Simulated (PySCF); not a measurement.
- NMR shieldings at PBE0/pcSseg-1/GIAO
- coordinates at the GFN2-xTB level
- run in PySCF
- averaged over atoms made equivalent by symmetry, fast rotation or ring inversion, no solvent, single conformer, no relativistic terms

δ = σ(ref) − σ, references computed at the same level: TMS for ¹H (31.72 ppm), ¹³C (186.93 ppm). Shifts are as computed. Against solution values, carbons near 30 ppm lie about +3 ppm off and those near 130 ppm about +5 ppm. Of 1309 compounds with measured shifts, 239 miss one by over three times the rms of a fit or turn the order of signals round; such compounds aren't used in these exercises. OH and NH positions are gas-phase values without hydrogen bonding to other molecules.

Problem. Order these molecules by the shift of their most deshielded carbon, lowest δ first.
A. N#C[SiH2][Si@H](Cl)N([SiH3])[SiH3]
B. CN[SiH2]c1cccnn1
C. CO[C@H](OC1CC1)[SiH2]C
D. O=C[C@@H](F)[C@@H]1O[C@H]1F
E. F/C=C(\F)C#CCF

Solution. C (109.2 ppm, sp3 carbon bearing two oxygens), A (122.3 ppm, nitrile carbon), E (151.8 ppm, alkene CH), B (169.6 ppm, substituted aromatic carbon next to a ring nitrogen), D (211.3 ppm, aldehyde carbonyl carbon).

Problem. Order these molecules by the shift of their most shielded carbon-bound hydrogen, lowest δ first.
A. O=C[C@@H](F)[C@@H]1O[C@H]1F
B. CO[C@H](OC1CC1)[SiH2]C
C. F/C=C(\F)C#CCF
D. CN[SiH2]c1cccnn1

Solution. B (0.19 ppm, hydrogen on a methyl carbon bonded to Si), D (2.66 ppm, hydrogen on a methyl carbon bonded to N), A (3.27 ppm, hydrogen on an epoxide ring carbon), C (5.57 ppm, hydrogen on a propargylic sp3 CH2 bonded to F).

Problem. How many ¹³C and ¹H signals does each give (equivalence by symmetry and fast rotation, but not about amide C–N or C=N bonds)? `F/C=C(\F)C#CCF`, `O=C[C@@H](F)[C@@H]1O[C@H]1F`, `CN[SiH2]c1cccnn1`, `CO[C@H](OC1CC1)[SiH2]C`, `N#C[SiH2][Si@H](Cl)N([SiH3])[SiH3]`

Solution. F/C=C(\F)C#CCF: 5 C, 2 H; O=C[C@@H](F)[C@@H]1O[C@H]1F: 4 C, 4 H; CN[SiH2]c1cccnn1: 5 C, 6 H; CO[C@H](OC1CC1)[SiH2]C: 6 C, 10 H; N#C[SiH2][Si@H](Cl)N([SiH3])[SiH3]: 1 C, 4 H.

Time and hardware: 5 timed runs behind this (PBE0/pcSseg-1 NMR shielding; inputs of 11 to 23 atoms) needed 25 to 88 s of wall time each (median 51 s), on one thread of Arm Neoverse N1 or Arm Neoverse V2. The hosts were shared with other jobs.
